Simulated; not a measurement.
AlSe, multiplicity 2 (the spin of the measured ground state), most abundant isotopes (26.9815 and 79.9165 u). Constants from fifth-degree fits in 1/R to seven points on the lowest solution found; no spin–orbit coupling, no relativity up to Kr; ω_e x_e and α_e move by some per cent with the fit.

Correlated levels freeze the inner cores; with def2 sets outer-core shells near the valence are correlated too. CBS(a, b) extrapolates the correlation energy as X⁻³ and adds the Hartree–Fock energy of set b.

The values were computed with an electronic-structure code (Gaussian basis) for Hartree–Fock, density functionals and correlated methods.

```
level                                r_e (Å)  ω_e (cm⁻¹)  ω_e x_e (cm⁻¹)  α_e (cm⁻¹)
-----------------------------------  -------  ----------  --------------  ----------
PBE/def2-TZVPP                        2.1794       465.9            1.97    0.000914
CCSD(T)/CBS(def2-TZVPP, def2-QZVPP)   2.1547       491.9            2.23    0.000911
```

D_e from total energies of the atoms and the molecule: 4.00 eV at PBE/def2-TZVPP.

Problem. Derive the rotational constants, the centrifugal constant, the fundamental, the zero-point energy and the force constant, and test the Morse rule for the well depth.

Solution. 
μ = 20.17128 u.
- PBE/def2-TZVPP: B_e = 16.8576/(μ r_e²) = 0.17596 cm⁻¹; B₀ = B_e − α_e/2 = 0.17550 cm⁻¹; D = 4B_e³/ω_e² = 1.00e-07 cm⁻¹; fundamental ω_e − 2ω_e x_e = 462 cm⁻¹; zero-point energy ω_e/2 − ω_e x_e/4 = 232 cm⁻¹; k = μ(2πcω_e)² = 258 N/m; a Morse well would hold ω_e²/(4ω_e x_e) = 3.41 eV against the computed D_e of 4.00 eV
- CCSD(T)/CBS(def2-TZVPP, def2-QZVPP): B_e = 16.8576/(μ r_e²) = 0.18000 cm⁻¹; B₀ = B_e − α_e/2 = 0.17954 cm⁻¹; D = 4B_e³/ω_e² = 9.64e-08 cm⁻¹; fundamental ω_e − 2ω_e x_e = 487 cm⁻¹; zero-point energy ω_e/2 − ω_e x_e/4 = 245 cm⁻¹; k = μ(2πcω_e)² = 288 N/m

Measured for the ground state: ω_e 467.6 cm⁻¹ [Huber and Herzberg (1979), NIST Chemistry WebBook].

The program is a quantum-chemistry and plane-wave code.
